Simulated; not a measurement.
A set of 12 reactions (group exchange), with CCSD(T)/CBS values in kJ/mol:

| reaction | ΔE |
| --- | --- |
| `C[SiH2]CF` + `C=C([SiH3])CF` → `C[SiH]([SiH3])CF` + `C=CCF` | -0.9 |
| `NC([SiH3])[SeH]` + `O[SiH]1CN1` → `O[Si]1([SeH])CN1` + `NC[SiH3]` | -101.7 |
| `C[CH]([SiH3])[GeH3]` + `[SiH3]CS` → `[SiH3][SiH2]CS` + `C[CH2][GeH3]` | -1.0 |
| `O=C[TeH]` + `N=C[SiH3]` → `N=C([SiH3])[TeH]` + `C=O` | 6.0 |
| `N[SiH2]OC=O` + `CCC(C)N` → `CC(N)[SiH2]N` + `CCOC=O` | 153.1 |
| `O[B](F)[GeH2][SiH3]` + `BO` → `OBB(O)F` + `[SiH3][GeH3]` | 19.4 |
| `BCB` + `CCN` → `BCC(C)N` + BH₃ | 57.8 |
| `[NH2][SnH2][Cl]` + `N#CCC1CO1` → `N#[C][SnH2][Cl]` + `NCC1CO1` | 48.7 |
| `SB[SiH2][SeH]` + `CC(Cl)Br` → `CC(Br)BS` + `Cl[SiH2][SeH]` | -172.0 |
| `B[Si](Cl)(Cl)Cl` + `CNC(O)F` → `BNC(O)F` + `C[Si](Cl)(Cl)Cl` | -249.6 |
| `BO[SiH](C)F` + `N=C(S)CO` → `BO[Si](C)(F)S` + `N=CCO` | -93.7 |
| `N[SiH](O)[Si](N)(O)O` + `C=CCl` → `C=C[Si](N)(O)O` + `N[SiH](O)Cl` | -191.1 |

Program: an electronic-structure code. Geometries: PBE0-D4/def2-TZVP. ΔE: electronic, gas phase. CCSD(T)/CBS adds triple-zeta CCSD(T) − MP2 to the extrapolated MP2 energy (def2 sets, frozen cores). This one scheme is used for every species. Functionals use def2-TZVPP. B3LYP here is the variant with VWN-RPA as its local correlation; programs differ in this. def2 core potentials past Kr. For Br, Ge, Se, Sn, Te outer-core shells are correlated without core-valence functions, which leaves a few kJ/mol of doubt a bond. Scalar relativity is left out up to krypton. One conformer a species, not always the lowest.

(1) Give the mean, mean absolute and largest difference (level minus CCSD(T)/CBS, kJ/mol) for: r2SCAN-D4, B3LYP-D4, ωB97X-V, ωB97M-V, B2PLYP, PBE, r2SCAN, B3LYP, HF/def2-TZVPP, SCS-MP2/def2-TZVPP, CCSD/def2-TZVPP, CCSD(T)/def2-TZVPP, MP2/def2-QZVPP, HF/CBS(def2). (Best estimate.)

The largest T1 diagnostic in the set is 0.016, for `O=C[TeH]` (customary mark 0.02).

CCSD(T)/CBS is a level of theory with its own doubt, and the functionals carry their triple-zeta basis error, so these figures describe this set and don't rank the functionals.

## Answers

(1) Computed: 
```tsv
level	mean	mean absolute	largest
r2SCAN-D4	1.3	5.7	12.6
B3LYP-D4	1.4	4.5	11.2
ωB97X-V	0.3	3.4	7.5
ωB97M-V	-0.7	2.8	-6.1
B2PLYP	1.2	3.3	8.6
PBE	4.2	12.5	29.7
r2SCAN	1.5	6.1	13.9
B3LYP	2.4	6.7	15.6
HF/def2-TZVPP	-2.9	7.8	-22.3
SCS-MP2/def2-TZVPP	0.5	3.5	7.2
CCSD/def2-TZVPP	-0.9	1.8	-4.3
CCSD(T)/def2-TZVPP	-0.2	1.3	-4.2
MP2/def2-QZVPP	-0.3	5.2	-9.8
HF/CBS(def2)	-2.9	7.9	-22.8
```

Wall-clock times of runs on species here (4 to 16 atoms): PBE0-D4/def2-TZVPP single point (48 runs), 0.35 to 11 s each on 2 to 4 threads, plus one NVIDIA H100 GPU for 4 of the runs; B97M-V/def2-TZVPP single point (26 runs), 1.1 to 13 s each on 2 to 4 threads; MP2/def2-QZVPP single point (41 runs), 3.5 to 62 s each on 2 to 4 threads, plus one NVIDIA H100 GPU for 4 of the runs; PBE0-D4/def2-TZVP vibrational analysis (26 runs), 3.5 s to 4 min each on 2 to 4 threads. They ran on various AMD EPYC, Arm Neoverse and Intel Xeon processors (where recorded). Some hosts and some GPUs were shared, so the times are rough. The program was a development build.
